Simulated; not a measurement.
The gradient vanishes at this geometry of SiF3(OH) (point group Cs).

```xyz
6

Si    -0.0427     0.3122    -0.1676
F      1.3002     0.5566    -0.9556
F     -0.0432     1.3126     1.0502
F     -1.2510     0.6567    -1.1070
O     -0.2136    -1.2208     0.2960
H      0.4356    -1.6172     0.8842
```
Charge 0, spin multiplicity 1.

### Question
Is this stationary point a minimum or a saddle point for frozen-core MP2/def2-TZVP, restricted? Give the evidence from the Hessian.

### Answer
Minimum. Harmonic wavenumbers (cm⁻¹): 145, 270, 285, 370, 384, 392, 774, 805, 995, 1022, 1045, 3901.
